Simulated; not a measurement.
Results of a calculation; reference values are marked as such.
Kinetic energies: the exact non-interacting value of the Kohn-Sham orbitals and orbital-free approximations, as 100 (|E| - |E exact|)/|E exact|, negative where the magnitude is too small. Species: Hg [Hg]; O4+ [He] 2s2; Au [Xe] 4f14 5d10 6s1; Pb4+ [Xe] 4f14 5d10. Code: a radial shooting solver on a logarithmic mesh with Libxc functionals. Model: non-relativistic Kohn-Sham, exchange-only LDA, spin-polarised, spherical densities, point nucleus. Every spin shell is full or empty, so the densities are truly spherical. Functionals are evaluated on that one density, not self-consistently.

functional            Hg      O4+       Au     Pb4+
exact (hartree)  18395.9  67.5027  17852.6  19507.4
Thomas-Fermi       -4.62   -10.70    -4.65    -4.58
TF + vW           +30.76   +78.59   +30.89   +30.52
TF + vW/5          +2.45    +7.16    +2.46    +2.44
LC94               +0.01    -0.74    +0.01    +0.02
APBEK              +0.04    -0.71    +0.03    +0.05
revAPBEK           +0.17    +0.06    +0.17    +0.18
Perdew 92          -0.68    -0.76    -0.69    -0.67
Thakkar            -0.79    -0.55    -0.79    -0.79
Pearson            -0.84    -4.83    -0.85    -0.83
LKT               +15.89   +50.52   +15.96   +15.76
PG1               +12.38   +43.30   +12.44   +12.28
DePristo-Kress     -0.21    -2.05    -0.21    -0.20
Ernzerhof          -0.48    +1.17    -0.49    -0.47

Time and hardware: 4 timed runs behind this needed 0.11 to 0.42 s of wall time each, on one thread (processor not recorded).
